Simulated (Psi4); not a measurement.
ClO, charge +1, triplet, at a GFN2-xTB geometry (a state made from the parent by changing its charge; the spin is typed, not shown lowest). Base run: SVWN/6-311++G** in Psi4 1.11.

The Psi4 input:
```
memory 2 GB

molecule mol {
1 3
Cl   -0.000000   -0.000000   -0.463141
O     0.000000    0.000000    0.984174
}

set {
  basis 6-311++g**
  reference uks
}

energy('svwn')
print_variables()
```

Each row names what was changed in the base input (with any setting that the change needs).

```json
[
 {"change": "base", "ΔE vs base (mEh)": "0.000", "basis functions": "52", "orbitals kept": "52", "SCF cycles": "9"},
 {"change": "s_tolerance = 1e-5 (with s_orthogonalization canonical)", "ΔE vs base (mEh)": "0.000", "basis functions": "52", "orbitals kept": "52", "SCF cycles": "9"},
 {"change": "s_orthogonalization = symmetric", "ΔE vs base (mEh)": "0.000", "basis functions": "52", "orbitals kept": "52", "SCF cycles": "9"},
 {"change": "puream = off", "ΔE vs base (mEh)": "-2.739", "basis functions": "54", "orbitals kept": "54", "SCF cycles": "9"},
 {"change": "s_tolerance = 1e-6 (with s_orthogonalization canonical)", "ΔE vs base (mEh)": "0.000", "basis functions": "52", "orbitals kept": "52", "SCF cycles": "9"},
 {"change": "s_tolerance = 1e-2 (with s_orthogonalization canonical)", "ΔE vs base (mEh)": "0.869", "basis functions": "52", "orbitals kept": "51", "SCF cycles": "9"},
 {"change": "s_tolerance = 1e-3 (with s_orthogonalization canonical)", "ΔE vs base (mEh)": "0.000", "basis functions": "52", "orbitals kept": "52", "SCF cycles": "9"},
 {"change": "s_orthogonalization = partialcholesky", "ΔE vs base (mEh)": "0.000", "basis functions": "52", "orbitals kept": "52", "SCF cycles": "9"},
 {"change": "s_tolerance = 1e-4 (with s_orthogonalization canonical)", "ΔE vs base (mEh)": "0.000", "basis functions": "52", "orbitals kept": "52", "SCF cycles": "9"}
]
```

Open shells are given as the SCF converged; they aren't shown to be the lowest states, and a large step between rows can be another state.
